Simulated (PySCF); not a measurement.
Nuclear quadrupole coupling in RuCp(CO)2(SiF3)

RuCp(CO)2(SiF3), C7H5F3O2RuSi (singlet state).
Cartesian coordinates in Å at the PBE0-D3(BJ)/def2-SVP level; atoms count from 1:
```xyz
19
C7H5F3O2RuSi angstrom
Ru     0.1441    0.3495   -0.3969
C     -0.8838    0.4646    1.5933
C      0.1593    1.4498    1.5890
C      1.3971    0.7778    1.4468
C      1.1322   -0.6298    1.3620
C     -0.2755   -0.8189    1.4780
H     -1.9494    0.6570    1.7055
H      0.0186    2.5259    1.6780
H      2.3806    1.2438    1.4105
H      1.8750   -1.4200    1.2685
H     -0.7942   -1.7767    1.4847
C      1.4602    0.2547   -1.7126
O      2.2935    0.2068   -2.4968
C     -0.8652    1.5139   -1.4451
O     -1.4910    2.2499   -2.0602
Si    -0.9285   -1.3762   -1.4921
F     -0.2663   -2.8292   -1.2009
F     -1.0001   -1.2785   -3.1056
F     -2.4692   -1.5707   -1.0216
```

Field gradients from the PBE0/pcSseg-1 (def2-TZVP on Ru) density (PySCF, non-relativistic but for the core potentials past Kr), principal values in atomic units, ordered |Vxx| ≤ |Vyy| ≤ |Vzz|:

| atom | Vxx | Vyy | Vzz |
| --- | --- | --- | --- |
| O13 | -0.0976 | -0.1251 | 0.2227 |
| O15 | -0.0986 | -0.1240 | 0.2225 |

Task: Find the asymmetry η = (Vxx − Vyy)/Vzz and the couplings χ = eQV/h (234.96 MHz × Q in barn × V in au), with Q(17O) = −0.0256 b.

Result: 
```tsv
atom	environment	nucleus	η	χzz (MHz)	χxx (MHz)	χyy (MHz)
O13	oxygen bonded to C	17O	0.12	-1.339	0.587	0.752
O15	oxygen bonded to C	17O	0.11	-1.339	0.593	0.746
```

Task: What is Vzz at O13 in SI units (1 au = 9.71736 × 10²¹ V/m²)?

Result: 0.2227 au = 2.164 × 10²¹ V/m².

Task: What couplings would deuterons (Q(2H) = 0.00286 b) have in place of the hydrogens, at this geometry?

Result: 
```
atom  bonded to  bond length (Å)  Vzz (au)     η  χzz (kHz)
  H7         C2            1.089    0.3104  0.06        209
  H8         C3            1.089    0.3102  0.05        208
  H9         C4            1.089    0.3101  0.05        208
 H10         C5            1.089    0.3105  0.06        209
 H11         C6            1.089    0.3053  0.03        205
```

Geometry: PBE0-D3(BJ)/def2-SVP; no solvent, vibrations or thermal averaging. Atoms past krypton carry effective core potentials; spin–orbit coupling is left out. These gradients aren't converged with respect to the basis.

The PBE0/pcSseg-1 Ru:def2-TZVP NMR shielding run behind this (19 atoms in its input) needed 45 s (wall time) on 2 threads of AMD EPYC 9R45, with a peak memory of 2.4 GiB. The host was shared with other jobs, which can slow a run.
